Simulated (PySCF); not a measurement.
CH3S, charge -1, singlet, geometry from GFN2-xTB (a state made from the parent by changing its charge) (in this run its highest filled SCF level lies above zero, so its values depend strongly on the basis, on diffuse functions most of all). Base run: PBE/3-21G (PySCF).

Here is a job for PySCF.
```python
from pyscf import gto, scf, dft

mol = gto.Mole()
mol.atom = '''
    C    -1.108488   -0.032956   -0.002991
    S     0.695557    0.020679    0.001877
    H    -1.472489   -0.647412   -0.835149
    H    -1.482765   -0.462359    0.934062
    H    -1.522727    0.976638   -0.110997
'''
mol.basis = '3-21g'
mol.charge = -1
mol.spin = 0
mol.verbose = 4
mol.build()

mf = dft.RKS(mol)
mf.xc = 'pbe'
mf.kernel()
```

Each row names what was changed in the base input (with any setting that the change needs).

| change | ΔE vs base (mEh) | fitting functions |
|---|---|---|
| base | 0.000 | - |
| auxbasis = default (with mf = mf.density_fit()) | -0.207 | 257 |
| auxbasis = def2-tzvp-ri | -14.683 | 234 |
| auxbasis = autoaux | -2.280 | 203 |
| auxbasis = cc-pvqz-jkfit | -0.189 | 407 |
| auxbasis = def2-svp-ri | -652.0 | 152 |
| auxbasis = cc-pvtz-jkfit | -0.215 | 290 |
| auxbasis = even-tempered beta=3.0 | -5.082 | 109 |
| auxbasis = def2-universal-jfit | -0.501 | 133 |
| auxbasis = even-tempered beta=2.0 | -2.382 | 166 |

A fitting set is made for a task (jfit for Coulomb, jkfit for Coulomb and exchange, ri for correlation) and for a family of orbital bases.
